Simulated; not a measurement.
Input:

Input:
```yaml
crystal:
  periodic: [false, false, false]
  atoms:
    - {symbol: Cl, position_ang: [-0.00000000, -0.00000000, -1.71953890]}
    - {symbol: Br, position_ang: [0.00000000, 0.00000000, 0.83520461]}
basis:
  gaussian:
    orbitals: def2-TZVPD
hamiltonian:
  xc: {name: LC-wPBE}
magnetization: {spin_polarized: true, initial_magnetization: 2}
output: {forces: true}
```

What final total energy does it print?

-3033.79066 Eh (LC-wPBE/def2-TZVPD). The basis has 103 functions.
